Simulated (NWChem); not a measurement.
```json
[
 {"": "A", "SMILES": "C=C=C(Cl)Cl", "formula": "C3H2Cl2", "geometry optimised at": "PBE-D3(BJ)/def2-SVP"},
 {"": "B", "SMILES": "N[SiH]1O[SiH2]O1", "formula": "Si2NH5O2", "geometry optimised at": "PBE0/def2-SVP"},
 {"": "C", "SMILES": "N#CO[SiH2]Cl", "formula": "CH2ClNOSi", "geometry optimised at": "PBE0/def2-SVP"},
 {"": "D", "SMILES": "C#C[SiH2]C#C", "formula": "C4H4Si", "geometry optimised at": "B3LYP/6-31G* (spherical d)"}
]
```

Problem. Rank by solvation free energy in water, lowest first, as NWChem gives it at B3LYP/def2-SVP with SMD on gas-phase geometries. Flexible species stand in one conformer each, which need not be the lowest.

Solution. B (-5.7 kcal/mol), C (-1.2 kcal/mol), A (1.1 kcal/mol), D (2.3 kcal/mol)
